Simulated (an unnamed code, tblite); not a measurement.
Cost and result up the ladder for V(CO)6 (VC₆O₆) (13 atoms). Total charge 0; doublet. Geometry: PBE-D4/def2-SVP.

```xyz
13

V     0.002   -0.001    0.000
C     1.685    0.104   -1.054
O     2.663    0.179   -1.668
C    -1.683   -0.103    1.050
O    -2.666   -0.174    1.657
C     0.454   -1.750    0.829
O     0.709   -2.765    1.325
C    -0.454    1.750   -0.825
O    -0.717    2.764   -1.316
C    -1.041   -0.814   -1.484
O    -1.657   -1.280   -2.347
C     1.046    0.812    1.485
O     1.661    1.277    2.348
```

The unnamed code on 4 threads of Intel Xeon Platinum 8375C on a shared host; xTB runs through tblite. Times are rough, summed over both states, and most runs start from the orbitals of an earlier one. PBE0-D4/def2-TZVP serves as the yardstick here, not as an exact answer. The other state is a quartet at its own geometry, which has other bonds, so the gap mixes isomer and spin.

The xTB rows come from tblite.

Run but left out: HF/STO-3G, HF/def2-SVP, MP2/def2-SVP (doublet: ⟨S²⟩ 1.19 to 2.35, where a pure state has 0.75).

xTB has no spin-polarisation term.

```json
{"level": "GFN2-xTB", "functions": "57", "wall time": "–", "quartet − doublet (eV)": "2.48", "difference from PBE0-D4/def2-TZVP (eV)": "0.64"}
{"level": "GFN1-xTB", "functions": "57", "wall time": "–", "quartet − doublet (eV)": "1.83", "difference from PBE0-D4/def2-TZVP (eV)": "0.00"}
{"level": "LDA (SPW92)/def2-TZVP (with forces)", "functions": "417", "wall time": "16 s", "quartet − doublet (eV)": "2.59", "difference from PBE0-D4/def2-TZVP (eV)": "0.75"}
{"level": "PBE-D4/def2-TZVP", "functions": "417", "wall time": "25 s", "quartet − doublet (eV)": "2.08", "difference from PBE0-D4/def2-TZVP (eV)": "0.24"}
{"level": "r2SCAN-D4/def2-TZVP (with forces)", "functions": "417", "wall time": "45 s", "quartet − doublet (eV)": "1.94", "difference from PBE0-D4/def2-TZVP (eV)": "0.10"}
{"level": "B97M-V/def2-TZVP", "functions": "417", "wall time": "69 s", "quartet − doublet (eV)": "1.77", "difference from PBE0-D4/def2-TZVP (eV)": "-0.06"}
{"level": "PBE0-D4/def2-TZVP", "functions": "417", "wall time": "84 s", "quartet − doublet (eV)": "1.84", "difference from PBE0-D4/def2-TZVP (eV)": "0.00"}
```
